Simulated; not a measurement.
`N[CH](F)[InH2]` + `[SiH3]N[SiH3]` → `[SiH3][N]([SiH3])[InH2]` + `NCF` at 400 K and 1 bar (ligand exchange at the In–C bond).

Gas-phase electronic energies from the program, PBE0-D4/def2-TZVP geometries. CCSD(T)/CBS adds triple-zeta CCSD(T) − MP2 to the extrapolated MP2 energy (def2 sets, frozen cores). This one scheme is used for every species. def2 core potentials past Kr. For In outer-core shells are correlated without core-valence functions, which leaves a few kJ/mol of doubt a bond. Each species was taken in one conformer, which may not be the lowest.

| species | CCSD(T)/CBS energy (Eh) | H − E (kJ/mol) | S (J/(mol·K)) |
| --- | --- | --- | --- |
| `N[CH](F)[InH2]` | -385.31954 | 182.8 | 373.1 |
| `[SiH3]N[SiH3]` | -637.10515 | 203.4 | 366.7 |
| `[SiH3][N]([SiH3])[InH2]` | -827.51128 | 219.7 | 444.2 |
| `NCF` | -194.94856 | 170.1 | 276.5 |

H − E and S are ideal-gas, rigid-rotor, harmonic terms from PBE0-D4/def2-TZVP, for one conformer and one mirror image of each species. 1 Eh = 2625.50 kJ/mol, R = 8.31446 J/(mol·K).

By hand: ΔE, ΔH, ΔS and ΔG.

ΔE = (-827.51128) + (-194.94856) − (-385.31954) − (-637.10515) = -0.03515 Eh = -92.3 kJ/mol. Δ(H − E) = 219.7 + 170.1 − 182.8 − 203.4 = 3.6, so ΔH = -88.7 kJ/mol. ΔS = 444.2 + 276.5 − 373.1 − 366.7 = -19.1 J/(mol·K). ΔG = -88.7 − 400 × (-19.1)/1000 = -81.1 kJ/mol.

By hand: the equilibrium constant, and the temperature at which ΔG would vanish if ΔH and ΔS stayed fixed.

log₁₀ K = −ΔG/(RT ln 10) = 10.6. ΔG = 0 at ΔH/ΔS = 4644 K, far beyond where these terms or the molecules hold.

ΔH outweighs TΔS. A doubt of 5 kJ/mol in ΔE shifts log₁₀ K by 0.7 here. Other conformers and mirror images would add mixing entropy, several J/(mol·K) or more a flexible species. Modes under 60 cm⁻¹, often nearly free rotors, make the harmonic entropy too high. These are equilibria of isolated gas molecules and say nothing of rates. Largest T1 diagnostic: 0.015 (customary marks: 0.02 for closed shells, 0.045 for open ones).

Wall times of runs on species here (7 to 12 atoms): PBE0-D4/def2-TZVP relaxation (4 runs), 8 to 63 s each; PBE0-D4/def2-TZVP vibrational analysis (4 runs), 32 s to 3.5 min each. They ran on 2 to 4 threads of Arm Neoverse V1 or Arm Neoverse V2 (where recorded). Some hosts were shared, and the program was a development build.
